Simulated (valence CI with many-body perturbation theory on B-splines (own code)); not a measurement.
Rn³⁺: key properties

Level of theory: relativistic CI+MBPT: five valence electrons over a frozen Dirac-Fock core [Xe] 4f14 5d10, radial functions for each j: 9 s, 9 p, 8 d, 6 f, 3 g, 1 h, with the one-electron correlation potential Σ1, the two-electron term Σ2, the three-electron term Σ3, Breit, model QED; selected CI, second order for the rest, scaled by the run's own slope (own B-spline code, finite nucleus).

No measured spectrum was set against this ion. As an estimate, levels hold to about 250 cm⁻¹ or 0.2 % of their energy and the worst to 1 %, as in measured heavy ions of charge 2 to 7; those with d or f electrons hold less well. Among the levels kept, up to 1500 cm⁻¹ of a level comes from second order outside the variational space, and about a tenth of that is noise between levels of different J, which matters for small intervals.

Levels are named by their leading jj configuration (3d3/2^4 stands for four electrons in 3d with j = 3/2), which in mixed levels can hold well under half, so a name can repeat and another be missing.

Rates and lifetimes use the calculated energies. Strong lines usually hold to 10 to 20 %, long lifetimes can be off by a factor of two.

Problem. What is the ground level?

Solution. (6s^2 6p1/2^2 6p3/2) J=3/2, composition 40 % 6s2 6p3 4S° + 37 % 6s2 6p3 2P° + 21 % 6s2 6p3 2D°, g = 1.488.

Problem. What is the ionisation energy?

Solution. 38.167 eV; NIST lists 36.9 ± 1.7 eV (theoretical).

Problem. Where does the other parity begin?

Solution. At (6s^2 6p1/2^2 6d3/2) J=3/2, 14.749 eV.

Problem. What are the static dipole polarisabilities of the lowest levels?

Solution. (6s^2 6p1/2^2 6p3/2) J=3/2 10.2 (tensor -0.30); (6s^2 6p1/2 6p3/2^2) J=3/2 11.2; (6s^2 6p1/2 6p3/2^2) J=5/2 11.3; (6s^2 6p1/2 6p3/2^2) J=1/2 11.5 bohr³, of which the core gives 1.49.

Problem. Among levels below 22.099 eV, which E1 lines absorb most strongly from the ground level?

Solution. to (6s^2 6p1/2 6p3/2 6d3/2) J=3/2 at 58.55 nm, f = 1.16; to (6s^2 6p1/2 6p3/2 7s) J=5/2 at 60.30 nm, f = 1.10; to (6s^2 6p1/2 6p3/2 6d3/2) J=1/2 at 58.37 nm, f = 0.378.

Run time: the run behind this took 4.1 min of wall time on one thread of Arm Neoverse V2. The host was shared with other jobs, which can slow a run.
